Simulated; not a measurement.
Species: Bk10+. Configuration: [Rn] 5f1 (not the ground configuration).

Method: scalar-relativistic Kohn-Sham, BLYP, spin-polarised, spherical densities, finite nucleus; open shells are filled with parallel spins first (spin-orbit coupling, left out, can overturn this in heavy ions); Fermi nuclear charge, rms radius 5.82 fm (estimated from 0.836 A^(1/3) + 0.57 fm); computed with a radial shooting solver on a logarithmic mesh with Libxc functionals.

Energy parts (Ry):
| part | energy |
|---|---|
| total | -64047.3993 |
| kinetic | 77042.1910 |
| electron-nucleus | -162557.7160 |
| Hartree | 22495.6038 |
| exchange-correlation | -1027.4780 |

Orbitals (lengths in bohr, moments of r in powers of bohr; <r^-3> diverges for s and p1/2):
1s up: occ. 1; eigenvalue (Ry) -9720.020
1s down: occ. 1; eigenvalue (Ry) -9720.020
2s up: occ. 1; eigenvalue (Ry) -1866.222
2s down: occ. 1; eigenvalue (Ry) -1866.222
2p up: occ. 3; eigenvalue (Ry) -1523.249; <r^-3> 59690
2p down: occ. 3; eigenvalue (Ry) -1523.248; <r^-3> 59690
3s up: occ. 1; eigenvalue (Ry) -489.2816
3s down: occ. 1; eigenvalue (Ry) -489.2676
3p up: occ. 3; eigenvalue (Ry) -395.2267; <r^-3> 14790
3p down: occ. 3; eigenvalue (Ry) -395.2119; <r^-3> 14790
3d up: occ. 5; eigenvalue (Ry) -319.9793; <r^-3> 1561
3d down: occ. 5; eigenvalue (Ry) -319.9677; <r^-3> 1561
4s up: occ. 1; eigenvalue (Ry) -138.2686
4s down: occ. 1; eigenvalue (Ry) -138.2597
4p up: occ. 3; eigenvalue (Ry) -107.5740; <r^-3> 4006
4p down: occ. 3; eigenvalue (Ry) -107.5665; <r^-3> 4006
4d up: occ. 5; eigenvalue (Ry) -78.93728; <r^-3> 390.0
4d down: occ. 5; eigenvalue (Ry) -78.92885; <r^-3> 389.9
4f up: occ. 7; eigenvalue (Ry) -49.47366; <r^-3> 89.31
4f down: occ. 7; eigenvalue (Ry) -49.46020; <r^-3> 89.31
5s up: occ. 1; eigenvalue (Ry) -41.41106
5s down: occ. 1; eigenvalue (Ry) -41.36610
5p up: occ. 3; eigenvalue (Ry) -31.51294; <r^-3> 1039
5p down: occ. 3; eigenvalue (Ry) -31.45672; <r^-3> 1041
5d up: occ. 5; eigenvalue (Ry) -21.60746; <r^-3> 88.13
5d down: occ. 5; eigenvalue (Ry) -21.54396; <r^-3> 88.27
5f up: occ. 1; eigenvalue (Ry) -12.10727; <r^-3> 14.06
5f down: occ. 0; eigenvalue (Ry) -12.04452; <r^-3> 14.05
6s up: occ. 1; eigenvalue (Ry) -15.05350
6s down: occ. 1; eigenvalue (Ry) -15.00573
6p up: occ. 3; eigenvalue (Ry) -11.97840; <r^-3> 265.3
6p down: occ. 3; eigenvalue (Ry) -11.94396; <r^-3> 263.5

The highest occupied level is 6p down at -162.51 eV. The configuration is held as typed, so some empty levels lie below it. The density falls to 0.001 e/bohr^3 at r = 2.73 bohr. Summed over all electrons, <r^2> = 31.01 bohr^2, which gives a Langevin (diamagnetic) susceptibility term of -24.6 x 10^-6 cm^3/mol. The spin density at the nucleus is -4.19 e/bohr^3 (1s 0.02, 2s -0.81, 3s -5.67, 4s 5.22, 5s -20.10, 6s 17.15). The electron density at the nucleus is 1.055e+07 e/bohr^3 (large components only). Spin moment in Bohr magnetons: 1.

The run behind this took 0.35 s on one thread (processor not recorded).
